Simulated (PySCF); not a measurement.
Here is a job for PySCF.
```python
from pyscf import gto, scf, dft

mol = gto.Mole()
mol.atom = '''
    Ge    0.01273408   -0.00945855    0.40380931
    F     0.85130033    1.56847282   -0.70909783
    F    -0.89657706   -1.53484242   -0.72666861
'''
mol.basis = '6-31g*'
mol.charge = 1
mol.spin = 1
mol.verbose = 4
mol.build()

mf = dft.UKS(mol)
mf.xc = 'r2scan'
mf.kernel()
```

Problem. What number of basis functions does R2SCAN/6-31G* in PySCF give?

Solution. 60

Problem. Give the nuclear repulsion energy at the geometry in this input.

Solution. 156.8256 Eh

Neither value depends on the functional or on the SCF state: the first follows from the atoms and the basis set, the second from the nuclear charges and positions. The Ge–F distances in this input are well beyond the equilibrium bond length.
